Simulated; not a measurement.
Values are calculated unless marked as measured or tabulated.
Task: Neutral darmstadtium, configuration [Rn] 5f14 6d10 (a chosen configuration; the ground configuration is not known). Level of theory: Dirac Kohn-Sham, PBE, spin-unpolarised, spherical densities, finite nucleus; Fermi nuclear charge, rms radius 6.05 fm (estimated from 0.836 A^(1/3) + 0.57 fm) (a radial shooting solver on a logarithmic mesh with Libxc functionals). Some entries of the table are withheld. Estimate them.

| orbital | occ. | eigenvalue (hartree) | <r> (bohr) | <1/r> (bohr^-1) |
|---|---|---|---|---|
| 1s1/2 | 2 | -6695.357 | (1) | 177.5 |
| 2s1/2 | 2 | -1347.877 | 0.04172 | 47.25 |
| 2p1/2 | 2 | -1312.690 | 0.03253 | 47.81 |
| 2p3/2 | 4 | -953.1201 | 0.04556 | 28.13 |
| 3s1/2 | 2 | -358.9151 | 0.1103 | 16.63 |
| 3p1/2 | 2 | (2) | 0.1021 | 16.67 |
| 3p3/2 | 4 | (3) | 0.1253 | 11.44 |
| 3d3/2 | 4 | -227.8349 | 0.1069 | 11.34 |
| 3d5/2 | 6 | -212.6999 | 0.1133 | 10.53 |
| 4s1/2 | 2 | -101.1187 | 0.2368 | 7.087 |
| 4p1/2 | 2 | -92.69071 | 0.2324 | 7.011 |
| 4p3/2 | 4 | -68.22850 | 0.2750 | 5.230 |
| 4d3/2 | 4 | -55.05112 | 0.2666 | 5.062 |
| 4d5/2 | 6 | -51.02157 | 0.2781 | 4.774 |
| 4f5/2 | 6 | -33.70718 | (4) | 4.557 |
| 4f7/2 | 8 | -32.53122 | (5) | 4.449 |
| 5s1/2 | 2 | -25.45922 | 0.4707 | 3.264 |
| 5p1/2 | 2 | -21.73264 | 0.4791 | 3.162 |
| 5p3/2 | 4 | -14.84920 | 0.5640 | 2.471 |
| 5d3/2 | 4 | -9.40603 | 0.5996 | 2.265 |
| 5d5/2 | 6 | -8.42075 | 0.6257 | 2.146 |
| 6s1/2 | 2 | -4.25002 | 0.9790 | 1.427 |
| 6p1/2 | 2 | -2.95658 | 1.053 | 1.311 |
| 5f5/2 | 6 | -2.07705 | 0.7451 | 1.751 |
| 5f7/2 | 8 | -1.88029 | 0.7639 | 1.704 |
| 6p3/2 | 4 | -1.62174 | 1.303 | 1.006 |
| 6d3/2 | 4 | -0.23706 | 1.872 | 0.7009 |
| 6d5/2 | 6 | -0.15227 | 2.086 | 0.6317 |

Result: 
(1) 1s1/2 <r> (bohr): 0.01017
(2) 3p1/2 eigenvalue (hartree): -341.6387
(3) 3p3/2 eigenvalue (hartree): -255.0946
(4) 4f5/2 <r> (bohr): 0.2577
(5) 4f7/2 <r> (bohr): 0.2630

Cost: the run behind this took 0.24 s on one thread (processor not recorded).
